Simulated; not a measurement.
Ionisation ladder of nobelium, from No to No11+. Each ion is in the ground configuration listed by NIST, and IE = E(next ion) - E(this ion). Method: Dirac Kohn-Sham, LDA (Slater exchange, Perdew-Wang correlation), spin-unpolarised, spherical densities, finite nucleus; open shells fill j = l - 1/2 first; Fermi nuclear charge, rms radius 5.9 fm (estimated from 0.836 A^(1/3) + 0.57 fm); computed with a radial shooting solver on a logarithmic mesh with Libxc functionals.

| species | configuration | E (hartree) | IE, Delta-SCF (eV) | -e(HOMO) (eV) | HOMO | <r> HOMO (bohr) | IE, NIST (eV) | kind | error (eV) |
|---|---|---|---|---|---|---|---|---|---|
| No | [Rn] 5f14 7s2 | -36742.0193 | 7.166 | 4.351 | 7s1/2 | 3.72 | 6.626 | exp. | +0.539 |
| No+ | [Rn] 5f14 7s1 | -36741.7559 | 13.191 | 10.104 | 7s1/2 | 3.38 | 12.93 | theory | +0.261 |
| No2+ | [Rn] 5f14 | -36741.2712 | 27.571 | 19.960 | 5f7/2 | 1.07 | 25.8 | semi-emp. | +1.771 |
| No3+ | [Rn] 5f13 | -36740.2580 | 43.894 | 35.474 | 5f7/2 | 1.03 | 41.5 | semi-emp. | +2.394 |
| No4+ | [Rn] 5f12 | -36738.6449 | 61.629 | 52.546 | 5f7/2 | 0.991 | 60 | theory | +1.629 |
| No5+ | [Rn] 5f11 | -36736.3801 | 80.571 | 70.912 | 5f7/2 | 0.961 | 74 | theory | +6.571 |
| No6+ | [Rn] 5f10 | -36733.4191 | 100.59 | 90.409 | 5f7/2 | 0.936 | 97 | theory | +3.6 |
| No7+ | [Rn] 5f9 | -36729.7227 | 121.57 | 110.92 | 5f7/2 | 0.913 | 119 | theory | +2.6 |
| No8+ | [Rn] 5f8 | -36725.2549 | 143.46 | 131.61 | 6p3/2 | 1.37 | 140 | theory | +3.5 |
| No9+ | [Rn] 5f7 | -36719.9827 | 166.19 | 149.77 | 6p3/2 | 1.34 | 170 | theory | -3.8 |
| No10+ | [Rn] 5f6 | -36713.8752 | 193.23 | 168.51 | 6p3/2 | 1.31 | 187 | theory | +6.2 |
| No11+ | [Rn] 5f5 | -36706.7742 | 217.78 | 187.85 | 6p3/2 | 1.28 | 216 | theory | +1.8 |

Reference values: NIST Atomic Spectra Database (exp. = measured, semi-emp. = semi-empirical, theory = theoretical value adopted there). The ionisation energy per charge of the ion left behind rises most, in proportion, at No2+ ([Rn] 5f14), from 6.595 to 9.190 eV. Against the entries that are not theoretical the mean signed error is +6.9 % and the largest +8.1 %. Spin polarisation and multiplet splitting are left out, so open shells lie too high by an amount that depends on their filling.

Beside tabulated values, note that spin-unpolarised runs miss the spin-polarisation part of the exchange energy of open shells.

Timing: 13 timed runs behind this needed 0.2 to 4.2 s of wall time each (median 0.3 s), on one thread (processor not recorded).
